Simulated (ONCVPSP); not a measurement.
# Scattering properties, ONCV potential for Pu

plutonium, optimised norm-conserving Vanderbilt (ONCV), made with ONCVPSP 4.0.1 (PBE, scalar-relativistic). Core [Xe] 4f14 5d10, reference 5f6 6s2 6p6 7s1.5 (charge +0.5). Waves: 6s+7s: rc 2.05 bohr, ncon 3, nbas 6, qcut 5.3 1/bohr, 2 projectors; 6p: rc 1.85 bohr, ncon 5, nbas 8, qcut 3.9 1/bohr, 2 projectors, debl 2.8 Ha; d scattering state at 0.03 Ha: rc 1.50 bohr, ncon 4, nbas 7, qcut 6.7 1/bohr, local; 5f: rc 1.50 bohr, ncon 4, nbas 9, qcut 9.4 1/bohr, 2 projectors, debl 3.5 Ha. Local part: the d channel. Core correction: Teter function fitted to the true core (icmod 2), fcfact 0.55.

The phase is arctan(r·R′/R) of the radial function R(r), unwrapped; energies in Ha, scanned from -3 to 5 Ha. A pole is an energy at which the radial function vanishes at the test radius. The pseudo phase is shifted by a multiple of π to meet the all-electron one at the reference energy, and phase errors are pseudo minus all-electron; the curves can meet again beyond the range given. Levels narrower than the energy grid can be missing from the lists of poles.

```tsv
channel	radius (bohr)	reference energy (Ha)	poles, all-electron	poles, pseudo	unbroken range about the reference energy with phases within 0.05 rad	phase error 1 Ha above the reference energy (rad)
s	2.09	-0.23	-1.45	-1.45	the whole range	-0.001
p	1.87	-0.93	0.83	0.83, 4.84	below 3.8	-0.000
d	1.52	0.03	none	2.45	-1.2 to 0.5	-0.332
f	1.52	-0.18	1.06	1.06	the whole range	+0.001
```

Note: ghosts flagged at negative energy: s at -155.1 eV; GHOST(+) flagged for p at 133.3 eV. A true bound ghost makes a file unfit for plane-wave use.

Phases in the p channel:

```json
{"E (Ha)": "-2.98", "all-electron": "1.097", "pseudo": "1.095"}
{"E (Ha)": "-2.76", "all-electron": "1.034", "pseudo": "1.032"}
{"E (Ha)": "-2.54", "all-electron": "0.948", "pseudo": "0.946"}
{"E (Ha)": "-2.32", "all-electron": "0.824", "pseudo": "0.822"}
{"E (Ha)": "-2.10", "all-electron": "0.636", "pseudo": "0.633"}
{"E (Ha)": "-1.88", "all-electron": "0.345", "pseudo": "0.343"}
{"E (Ha)": "-1.66", "all-electron": "-0.064", "pseudo": "-0.066"}
{"E (Ha)": "-1.44", "all-electron": "-0.500", "pseudo": "-0.501"}
{"E (Ha)": "-1.22", "all-electron": "-0.835", "pseudo": "-0.835"}
{"E (Ha)": "-1.00", "all-electron": "-1.055", "pseudo": "-1.055"}
{"E (Ha)": "-0.78", "all-electron": "-1.200", "pseudo": "-1.200"}
{"E (Ha)": "-0.56", "all-electron": "-1.299", "pseudo": "-1.299"}
{"E (Ha)": "-0.34", "all-electron": "-1.371", "pseudo": "-1.371"}
{"E (Ha)": "-0.12", "all-electron": "-1.425", "pseudo": "-1.425"}
{"E (Ha)": "0.10", "all-electron": "-1.469", "pseudo": "-1.469"}
{"E (Ha)": "0.32", "all-electron": "-1.504", "pseudo": "-1.505"}
{"E (Ha)": "0.54", "all-electron": "-1.535", "pseudo": "-1.535"}
{"E (Ha)": "0.76", "all-electron": "-1.562", "pseudo": "-1.562"}
{"E (Ha)": "0.98", "all-electron": "-1.587", "pseudo": "-1.587"}
{"E (Ha)": "1.20", "all-electron": "-1.610", "pseudo": "-1.610"}
{"E (Ha)": "1.42", "all-electron": "-1.632", "pseudo": "-1.632"}
{"E (Ha)": "1.64", "all-electron": "-1.654", "pseudo": "-1.654"}
{"E (Ha)": "1.86", "all-electron": "-1.676", "pseudo": "-1.676"}
{"E (Ha)": "2.08", "all-electron": "-1.700", "pseudo": "-1.700"}
{"E (Ha)": "2.30", "all-electron": "-1.725", "pseudo": "-1.725"}
{"E (Ha)": "2.52", "all-electron": "-1.753", "pseudo": "-1.753"}
{"E (Ha)": "2.74", "all-electron": "-1.785", "pseudo": "-1.786"}
{"E (Ha)": "2.96", "all-electron": "-1.823", "pseudo": "-1.825"}
{"E (Ha)": "3.18", "all-electron": "-1.870", "pseudo": "-1.875"}
{"E (Ha)": "3.40", "all-electron": "-1.931", "pseudo": "-1.941"}
{"E (Ha)": "3.62", "all-electron": "-2.012", "pseudo": "-2.036"}
{"E (Ha)": "3.84", "all-electron": "-2.128", "pseudo": "-2.188"}
{"E (Ha)": "4.06", "all-electron": "-2.305", "pseudo": "-2.466"}
{"E (Ha)": "4.28", "all-electron": "-2.585", "pseudo": "-3.038"}
{"E (Ha)": "4.50", "all-electron": "-3.002", "pseudo": "-3.867"}
{"E (Ha)": "4.72", "all-electron": "-3.471", "pseudo": "-4.457"}
{"E (Ha)": "4.94", "all-electron": "-3.835", "pseudo": "-4.957"}
```

The phases are scanned on a grid, which can step over a narrow ghost, so a range of agreement may be shorter than given.

Timing: the ONCVPSP run behind this took 6 s of wall time on one thread (processor not recorded).
